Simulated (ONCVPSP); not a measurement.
**Cutoff test, Sm, ONCV**

```json
{
 "Element": "samarium (Sm)",
 "Generator": "ONCVPSP 4.0.1",
 "Type": "optimised norm-conserving Vanderbilt (ONCV)",
 "Functional": "PBEsol",
 "Relativity": "scalar-relativistic",
 "Frozen core": "[Kr] 4d10 5s2",
 "Valence charge": "14",
 "Reference configuration": "4f6 5p6 6s1.5 (charge +0.5)",
 "Partial waves": "6s: rc 3.95 bohr, ncon 4, nbas 9, qcut 2 1/bohr, 2 projectors, debl 0.9 Ha; 5p: rc 2.25 bohr, ncon 3, nbas 7, qcut 7.7 1/bohr, 1 projector; d scattering state at 0.07 Ha: rc 4.20 bohr, ncon 4, nbas 8, qcut 2.5 1/bohr, 3 projectors, debl 3.9 Ha; 4f: rc 1.55 bohr, ncon 4, nbas 9, qcut 12 1/bohr, 1 projector",
 "Local potential": "polynomial inside 1.15 bohr (lpopt 5, dvloc0 2 Ha)",
 "Core correction": "Teter function, fcfact 4.5, rcfact 1"
}
```

In the d channel the program set the typed energies aside and used -0.159, 3.741, 7.641 Ha.

Question: For each optimised wave give the share of its norm inside rc, the residual kinetic energy above qcut (Ha) and the cutoffs (Ha) for errors of 10, 1, 0.1 and 0.01 mHa per electron.

Answer:

```
         wave  norm inside rc  residual KE  10 mHa  1 mHa  0.1 mHa  0.01 mHa
           6s           0.513      1.0e-04     0.8    1.5      2.0      11.9
s projector 2           0.198      4.8e-03     1.8    3.0     10.2      18.2
           5p           0.854      4.6e-09    10.6   15.8     19.6      22.6
d projector 1           0.822      2.0e-03     2.5    4.5     12.5      14.9
d projector 2           0.170      3.9e-01     7.3   15.6     18.4      23.1
d projector 3           0.134      1.4e+00    22.0   26.6     39.5      65.8
           4f           0.851      1.3e-05    50.1   57.2     63.2     128.0
```

The occupied waves need 57 Ha and 63 Ha for 1 and 0.1 mHa. Note: ghosts flagged at negative energy: s at -229.0 eV (a further GHOST(-) flag falls on a real empty level of the atom); GHOST(+) flagged for s at 3.7 eV, d at 95.6 eV, d at 226.4 eV. A true bound ghost makes a file unfit for plane-wave use. Tests left out (the all-electron energies of this program are off by 10 to 40 meV for near-neutral 4f atoms).

Timing: the ONCVPSP run behind this took 7.3 s of wall time on one thread (processor not recorded).
